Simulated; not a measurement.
Input (wB97X-V/def2-TZVP):

Input:
```yaml
crystal:
  periodic: [false, false, false]
  atoms:
    - {symbol: C, position_ang: [-2.52831680, 0.11578448, -0.31820837]}
    - {symbol: C, position_ang: [-1.30829404, -0.68360827, 0.11283828]}
    - {symbol: C, position_ang: [0.00272991, 0.07041121, -0.02572386]}
    - {symbol: O, position_ang: [0.04674111, 1.20556900, -0.44043968]}
    - {symbol: C, position_ang: [1.25530769, -0.68304098, 0.38645007]}
    - {symbol: C, position_ang: [2.53747260, 0.12036634, 0.23193359]}
    - {symbol: H, position_ang: [-2.62577409, 1.02640289, 0.27257370]}
    - {symbol: H, position_ang: [-2.44824723, 0.41558141, -1.36296400]}
    - {symbol: H, position_ang: [-3.43748333, -0.47445038, -0.19650314]}
    - {symbol: H, position_ang: [-1.39588158, -1.00575547, 1.15646321]}
    - {symbol: H, position_ang: [-1.21969244, -1.61109044, -0.46374638]}
    - {symbol: H, position_ang: [1.11796635, -1.01267743, 1.42230743]}
    - {symbol: H, position_ang: [1.29460508, -1.60641661, -0.20213854]}
    - {symbol: H, position_ang: [3.40086801, -0.46994954, 0.54152794]}
    - {symbol: H, position_ang: [2.50417452, 1.02692192, 0.83596329]}
    - {symbol: H, position_ang: [2.68213966, 0.42740496, -0.80370437]}
basis:
  gaussian:
    orbitals: def2-TZVP
hamiltonian:
  xc: {name: wB97X-V}
relax: {f_tol: 0.003, max_steps: 100}
```

End of the output:

```
Atom 2 at     0.002476     0.063867    -0.023333 Å, force     0.000025     0.000644    -0.000235 eV/Å
Atom 3 at     0.046478     1.198789    -0.437963 Å, force     0.000005     0.000139    -0.000051 eV/Å
Atom 4 at     1.255458    -0.688941     0.388615 Å, force     0.000758    -0.000648     0.000315 eV/Å
Atom 5 at     2.531751     0.123931     0.229984 Å, force     0.000790    -0.000025     0.000092 eV/Å
Atom 6 at    -2.613004     1.032098     0.274249 Å, force     0.000108    -0.000184    -0.000368 eV/Å
Atom 7 at    -2.435023     0.419716    -1.365439 Å, force     0.000025     0.000109     0.000412 eV/Å
Atom 8 at    -3.438133    -0.465534    -0.199880 Å, force     0.000447     0.000378    -0.000093 eV/Å
Atom 9 at    -1.397837    -1.009452     1.161297 Å, force    -0.000082    -0.000151    -0.000372 eV/Å
Atom 10 at    -1.220988    -1.617140    -0.465318 Å, force    -0.000162     0.000126     0.000344 eV/Å
Atom 11 at     1.118884    -1.016365     1.427436 Å, force     0.000162    -0.000137    -0.000340 eV/Å
Atom 12 at     1.296182    -1.612479    -0.203407 Å, force     0.000081     0.000119     0.000384 eV/Å
Atom 13 at     3.402210    -0.461024     0.538387 Å, force    -0.000417     0.000378    -0.000183 eV/Å
Atom 14 at     2.491329     1.032571     0.834864 Å, force    -0.000028    -0.000180    -0.000386 eV/Å
Atom 15 at     2.669751     0.431539    -0.808971 Å, force    -0.000111     0.000104     0.000397 eV/Å
Dipole moment:    -0.020967    -0.540790     0.197571 e Å
```
